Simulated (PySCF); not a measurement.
Cartesian coordinates in Å; atom numbers follow the order of the lines, from 1:
```xyz
10

Cu    0.0322    0.0126   -1.4086
C     0.0296   -0.0002    0.4152
N     0.0181   -0.0053    1.5795
C     0.0050   -0.0105    2.9858
H     0.7583    0.6931    3.3678
H     0.2330   -1.0200    3.3567
H    -0.9875    0.2913    3.3500
N     0.0353    0.0191   -3.2231
C     0.0140   -0.0103   -4.4101
S    -0.0133   -0.0466   -6.0089
```

PySCF 2.14 calculation with PBE0-D3(BJ)/def2-SVP geometry and GIAO B3LYP/pcSseg-1 (pcSseg-2 on Cu) shieldings; rapidly exchanging positions averaged, no solvent, one conformer, non-relativistic Hamiltonian.

Scale: 13C (σ = 179.24 ppm), 1H (σ = 31.38 ppm) vs TMS; 15N (σ = 263.54 ppm) against NH3; CS2 for 33S (σ = 485.41 ppm) (reference shieldings calculated alike).

```csv
atoms,nucleus,count,δ (ppm)
N8,15N,1,154.3
N3,15N,1,170.1
C9,13C,1,?
C4,13C,1,26.4
S10,33S,1,-269
C2,13C,1,?
H5/H6/H7,1H,3,3.33
```

Q: Estimate the values marked ?.

A: 
- C9: 148.1 ppm, carbon bonded to N, S
- C2: 146.4 ppm, carbon bonded to Cu, N

Shifts are as computed, not scaled to solution data. Of 1309 compounds with measured shifts, 239 miss one by over three times the rms of a fit or turn the order of signals round; such compounds aren't used in these exercises. Experimental scales use liquid or dissolved standards, which lie at an offset from isolated NH3 (liquid NH3: subtract about 20 ppm). Unscaled 15N shifts of sp2 nitrogen come out 20 to 40 ppm too high even then.

Cost: the B3LYP/pcSseg-1 Cu:pcSseg-2 NMR shielding run behind this (10 atoms in its input) took 53 s on one thread of Arm Neoverse N1, with a peak memory of 1 GiB. The host was shared with other jobs, which can slow a run.
